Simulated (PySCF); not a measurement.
Species: 4-methylbenzylamine, C₈H₁₁N.
Bonds: C1–C2, C2–C3 (aromatic), C3–C4 (aromatic), C4–C5 (aromatic), C5–C6, C6–N7, C5–C8 (aromatic), C8–C9 (aromatic), C2–C9 (aromatic). Hydrogens: H10, H11, H12 on C1; H13 on C3; H14 on C4; H15, H16 on C6; H17, H18 on N7; H19 on C8; H20 on C9.

All values: PBE0/pcSseg-1 and CAM-B3LYP/def2-SVPD (PySCF, non-relativistic), on one gas-phase PBE0-D3(BJ)/def2-SVP geometry that isn't relaxed in the solvent. The solvent is an IEF-PCM continuum (cavity from Bondi-type radii × 1.2). Only the electrostatic response of the medium enters.

Gas phase at PBE0/pcSseg-1: HOMO -6.58 eV, LUMO -0.26 eV, dipole 1.73 D.

What does the continuum do to the energy, the frontier levels and the dipole at PBE0/pcSseg-1 in benzene?

```
solvent      ε  E(solvent) − E(gas) (kcal/mol)  polarisation term (kcal/mol)  distortion of the solute (kcal/mol)  HOMO (eV)  LUMO (eV)  dipole (D)
benzene  2.271                           -2.79                         -2.92                                 0.13      -6.59      -0.23        1.90
```

The polarisation term is half the interaction of the solute with the surface charges that it induces; the rest is the cost of distorting the solute's density. The sum is the electrostatic part of solvation alone.

Which radius a makes the point-dipole formula ΔE = −[(ε − 1)/(2ε + 1)]·μ²/a³ give the value in benzene, with the gas-phase dipole?

μ = 0.682 au and |ΔE| = 0.00445 Eh give a = 1.52 Å; the farthest nucleus lies 3.84 Å from the centroid of the nuclei, so such a sphere wouldn't even hold the nuclei. The formula assumes a rigid point dipole at the centre of a sphere.

Which Hirshfeld charges (PBE0/pcSseg-1) respond most in benzene (means over atoms taken as equivalent)?

```csv
atoms,environment,gas (e),solvent (e),change
N7,primary amine nitrogen,-0.243,-0.251,-0.008
C3/C9,aromatic CH carbon,-0.056,-0.059,-0.003
H17/H18,N–H hydrogen,+0.104,+0.107,+0.003
H14/H19,aromatic hydrogen,+0.045,+0.048,+0.003
H13/H20,aromatic hydrogen,+0.046,+0.049,+0.003
C2,substituted aromatic carbon,+0.006,+0.004,-0.002
C4/C8,aromatic CH carbon,-0.056,-0.058,-0.002
C5,substituted aromatic carbon,-0.008,-0.010,-0.002
H10/H11/H12,methyl hydrogen,+0.045,+0.047,+0.002
C6,sp3 carbon bound to nitrogen,-0.027,-0.028,-0.001
H15/H16,methylene hydrogen,+0.042,+0.042,0.000
C1,benzylic-type carbon,-0.114,-0.114,0.000
```

How do the nuclear quadrupole coupling constants eQVzz/h respond in benzene?

```csv
nucleus,Q (barn),gas (MHz),solvent (MHz),η gas,η solvent
14N at N7,0.02044,-5.44,-5.34,0.16,0.18
```

Gas phase at CAM-B3LYP/def2-SVPD: HOMO -7.90 eV, LUMO 0.73 eV, dipole 1.74 D.

What does the continuum do to the energy, the frontier levels and the dipole at CAM-B3LYP/def2-SVPD in benzene?

```
solvent      ε  E(solvent) − E(gas) (kcal/mol)  polarisation term (kcal/mol)  distortion of the solute (kcal/mol)  HOMO (eV)  LUMO (eV)  dipole (D)
benzene  2.271                           -2.57                         -2.72                                 0.15      -7.88       0.78        1.95
```

How does the static polarisability (CAM-B3LYP/def2-SVPD, frozen core, with the continuum's full static response) change?

```tsv
medium	isotropic (au)	principal values (au)	⟨r²⟩ of the electrons (bohr²)
gas	103.1	70.9, 102.6, 135.8	1451.4
benzene	119.1	80.9, 121.3, 155.2	1451.4
```

The isotropic value in benzene is 1.16 times the gas-phase one; no cavity-field correction is applied. ⟨r²⟩ is taken about the centre of nuclear charge.

The run took about 60 s of CPU time (one thread, shared machine). This is the whole shielding run at PBE0/pcSseg-1 in benzene, SCF included.

Shape of the structure used: `[CH3:1][c:2]1[cH:3][cH:4][c:5]([CH2:6][NH2:7])[cH:8][cH:9]1`: C4–C5–C6–N7 -88°, H–N7–C6–C5 -57°, H–N7–C6–C5 58°.
